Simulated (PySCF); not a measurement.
Cluster of pyridazine and cyanuric fluoride (C7H4F3N5)

A complex built from pyridazine and cyanuric fluoride; neutral, singlet.

Parts: 1 = pyridazine (c1ccnnc1), atoms 1–10; 2 = cyanuric fluoride (Fc1nc(F)nc(F)n1), atoms 11–19.

```xyz
19

C    -1.2079   -0.6923    0.0008
C    -1.2105    0.6883   -0.0009
C     0.0339    1.3174    0.0002
N     1.1718    0.6512    0.0006
N     1.1742   -0.6473   -0.0007
C     0.0386   -1.3173    0.0000
H    -2.1218   -1.2675    0.0017
H    -2.1272    1.2588   -0.0040
H     0.1275    2.3942    0.0009
H     0.1348   -2.3942   -0.0005
F    -2.4701   -0.7457    3.3000
C    -1.2212   -0.3686    3.3001
N    -0.9881    0.9281    3.2999
C     0.2914    1.2418    3.3000
F     0.5892    2.5120    3.3000
N     1.2978    0.3917    3.2999
C     0.9298   -0.8733    3.3001
F     1.8808   -1.7662    3.3000
N    -0.3097   -1.3198    3.2999
```
(Å; atoms numbered from 1)

The parts are rigid, face to face. Here part 2 stands at height 3.3 Å (along z), slip 0 Å (along x) and twist 0° (about its own z axis). The slip is then varied.

Computed with PySCF: revPBE-D3(BJ)/def2-SVP interaction energy, counterpoise and uncorrected, gas phase. The geometry comes from GFN2-xTB.

Energies in kcal/mol, cluster less frozen parts; CP is counterpoise-corrected. Electrostatic, Pauli, orbital and dispersion terms sum to the uncorrected value; Pauli holds the exchange-correlation of the frozen density too, and orbital the superposition error (at most 2.45 kcal/mol here).

(1) The points computed are slip (Å) = 0, 0.4, 0.8, 1.2, 1.6, 2, 2.6, 3.4. At which is the CP energy lowest, and how does the curve run?

## Answers

(1) At 1.6, with -5.36 kcal/mol.
| slip (Å) | CP | uncorrected | electrostatic | Pauli | orbital | dispersion |
| --- | --- | --- | --- | --- | --- | --- |
| 0 | -3.61 | -5.82 | -1.39 | 7.12 | -2.92 | -8.62 |
| 0.4 | -4.16 | -6.49 | -1.65 | 6.73 | -3.18 | -8.39 |
| 0.8 | -4.86 | -7.30 | -1.88 | 5.94 | -3.42 | -7.95 |
| 1.2 | -5.32 | -7.77 | -2.05 | 5.05 | -3.44 | -7.33 |
| 1.6 | -5.36 | -7.73 | -2.13 | 4.23 | -3.24 | -6.59 |
| 2 | -5.13 | -7.34 | -2.13 | 3.49 | -2.93 | -5.76 |
| 2.6 | -4.62 | -6.51 | -2.00 | 2.43 | -2.43 | -4.50 |
| 3.4 | -3.78 | -5.16 | -1.64 | 1.18 | -1.74 | -2.96 |

The 8 runs took 7.6 min in all, one thread each of Intel Xeon 6975P-C on a shared host, launched as `OMP_NUM_THREADS=1 python cluster_run.py task.json out`.
